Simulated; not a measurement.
Reactions of CH$_{6}$F$_{2}$GeSi (`F[CH2][GeH]([F])[SiH3]`).

Calculated with an electronic-structure code (gas phase, PBE0-D4/def2-TZVP geometries, no zero-point term in ΔE). CCSD(T)/CBS is the MP2 limit (def2-TZVPP, def2-QZVPP) plus CCSD(T) − MP2 in def2-TZVPP, frozen cores. This one scheme is used for every species, atoms too. Functionals use def2-TZVPP. No spin–orbit coupling; open shells (•) take unrestricted orbitals. Spin–orbit coupling would lower the free atoms: a little for C, F, Si; clearly for Ge. For Ge outer-core shells are correlated without core-valence functions, so the limit isn't a true one: a few kJ/mol of doubt a bond, and 10 to 20 or more in all where bonds break to atoms. Scalar relativity is left out up to krypton. One conformer a species, not always the lowest.

```tsv
reaction	MP2/CBS(def2) (kJ/mol)	PBE0-D4 (kJ/mol)	HF/CBS(def2) (kJ/mol)	r2SCAN-D4 (kJ/mol)
`F[CH2][GeH]([F])[SiH3]` + `OCCCF` → `FCCCOCF` + `[F][GeH2][SiH3]`	10	2	-6	0
`F[CH2][GeH]([F])[SiH3]` + `[AlH3]` → `[F][GeH]([AlH2])[SiH3]` + fluoromethane	-53	-61	-53	-57
`F[CH2][GeH]([F])[SiH3]` + H₂ → `[F][GeH2][SiH3]` + fluoromethane	-39	-45	-73	-41
`F[CH2][GeH]([F])[SiH3]` → C• + 2 F• + Ge• + 6 H• + Si•	3611	3535	2610	3572
```

Problem. Give the CCSD(T)/CBS values in the same order. (An estimate is asked.)

Solution. Computed: 7, -55, -43, 3577 kJ/mol.

Largest T1 diagnostic: 0.013, for `[F][GeH]([AlH2])[SiH3]`.

Wall-clock times of runs on species here (2 to 15 atoms): PBE0-D4/def2-TZVPP single point (8 runs), 0.05 to 6 s each on 2 to 4 threads, plus one NVIDIA H100 GPU for one of the runs; MP2/def2-QZVPP single point (5 runs), 3.1 to 28 s each on 2 to 4 threads, plus one NVIDIA H100 GPU for 2 of the runs. They ran on AMD EPYC 7R13 or Arm Neoverse V1 (where recorded). Some hosts and some GPUs were shared with other jobs. The program was a development build.
